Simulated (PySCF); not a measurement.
**Ga(py)H3: computed shieldings and shifts**

Ga(py)H3, C5H8GaN, point group C1.

Geometry:
| atom | x (Å) | y (Å) | z (Å) |
| --- | --- | --- | --- |
| Ga1 | -0.008 | 0.001 | -2.666 |
| N2 | 0.010 | -0.026 | -0.539 |
| C3 | 1.027 | 0.522 | 0.132 |
| C4 | 1.057 | 0.561 | 1.521 |
| C5 | -0.007 | 0.008 | 2.229 |
| C6 | -1.062 | -0.565 | 1.522 |
| C7 | -1.013 | -0.562 | 0.133 |
| H8 | 1.836 | 0.933 | -0.477 |
| H9 | 1.906 | 1.017 | 2.033 |
| H10 | -0.013 | 0.021 | 3.321 |
| H11 | -1.914 | -1.012 | 2.036 |
| H12 | -1.808 | -1.003 | -0.474 |
| H13 | 1.558 | 0.039 | -2.903 |
| H14 | -0.810 | 1.345 | -2.914 |
| H15 | -0.793 | -1.354 | -2.908 |

GIAO calculations in PySCF on the PBE0-D3(BJ)/def2-SVP structure: isolated species, non-relativistic, equivalent atoms averaged; basis pcSseg-1 (pcSseg-2 on Ga).

Question: Give the isotropic shieldings (ppm) with B3LYP, PBE, PBE0.

Answer: 
```json
{"atoms": "Ga1", "environment": "Ga bonded to N, 3 H", "B3LYP": "1468", "PBE": "1425", "PBE0": "1492"}
{"atoms": "N2", "environment": "nitrogen bonded to 2 C, Ga", "B3LYP": "-45.9", "PBE": "-39.2", "PBE0": "-37.9"}
{"atoms": "C3/C7", "environment": "carbon bonded to C, N, H", "B3LYP": "23.6", "PBE": "28.2", "PBE0": "29.1"}
{"atoms": "C5", "environment": "carbon bonded to 2 C, H", "B3LYP": "34.3", "PBE": "39.4", "PBE0": "39.7"}
{"atoms": "C4/C6", "environment": "carbon bonded to 2 C, H", "B3LYP": "48.9", "PBE": "51.6", "PBE0": "54.5"}
{"atoms": "H8/H12", "environment": "hydrogen on a carbon bonded to C, N", "B3LYP": "22.53", "PBE": "22.33", "PBE0": "22.31"}
{"atoms": "H10", "environment": "hydrogen on a carbon bonded to 2 C", "B3LYP": "23.60", "PBE": "23.48", "PBE0": "23.34"}
{"atoms": "H9/H11", "environment": "hydrogen on a carbon bonded to 2 C", "B3LYP": "24.03", "PBE": "23.85", "PBE0": "23.78"}
{"atoms": "H13/H14/H15", "environment": "hydrogen on a Ga bonded to N", "B3LYP": "26.60", "PBE": "26.18", "PBE0": "26.44"}
{"atoms": "HOMO–LUMO gap (eV)", "environment": "–", "B3LYP": "4.84", "PBE": "3.11", "PBE0": "5.22"}
```

Question: And the chemical shifts, against references computed in the same way?

Answer: 
```tsv
atoms	nucleus, reference	B3LYP	PBE	PBE0
Ga1	71Ga, [Ga(H2O)6]3+	331	322	325
N2	15N, NH3	309.4	304.2	303.6
C3/C7	13C, TMS	155.7	151.8	155.3
C5	13C, TMS	144.9	140.6	144.7
C4/C6	13C, TMS	130.4	128.4	129.9
H8/H12	1H, TMS	8.85	8.86	8.96
H10	1H, TMS	7.78	7.71	7.92
H9/H11	1H, TMS	7.35	7.35	7.49
H13/H14/H15	1H, TMS	4.79	5.02	4.83
```

Question: Which part of the shielding of Ga1 depends on the functional?

Answer: Diamagnetic: B3LYP 2639, PBE 2640, PBE0 2640 ppm; paramagnetic: B3LYP -1171, PBE -1215, PBE0 -1147 ppm. The diamagnetic part, set mainly by inner electrons, hardly moves; the paramagnetic part goes with low-lying magnetically allowed excitations and carries the spread.

Question: What couplings does PBE/pcJ-1 (pcSseg-1 on Ga) (spin–dipole term only in couplings to heteroatoms) give?

Answer: 1J(C3,H8) = 179.9, 1J(C4,H9) = 161.6, 1J(C5,H10) = 158.4, 1J(C3,C4) = 54.2, 1J(C4,C5) = 52.5, 1J(N2,C3) = -3.2, 2J(H13,H14) = 14.0, 2J(C4,H8) = 7.8, 2J(N2,H8) = -7.7, 2J(C3,H9) = 5.1, 2J(N2,H13) = -3.2, 2J(C3,C7) = -3.0, 2J(N2,C4) = 2.1, 3J(C3,C6) = 10.2 Hz (averaged over equivalent pairs; isotopes 13C, 1H, 15N).

Relativistic effects, spin–orbit coupling among them, are left out; they matter for Ga and for the light atoms bonded to it. Experimental scales use liquid or dissolved standards, which lie at an offset from isolated NH3 (liquid NH3: subtract about 20 ppm). Unscaled 15N shifts of sp2 nitrogen come out 20 to 40 ppm too high even then.

Wall-clock times with 15 atoms in the input: B3LYP/pcSseg-1 Ga:pcSseg-2 NMR shielding, 1.7 min; PBE/pcSseg-1 Ga:pcSseg-2 NMR shielding, 2.1 min; PBE0/pcSseg-1 Ga:pcSseg-2 NMR shielding, 2.3 min; PBE/pcJ-1 Ga:pcSseg-1 indirect spin-spin coupling, 3.1 min. They ran on one thread of Intel Xeon at 2.5 GHz. This isn't a like-for-like benchmark. The hosts were shared with other jobs.
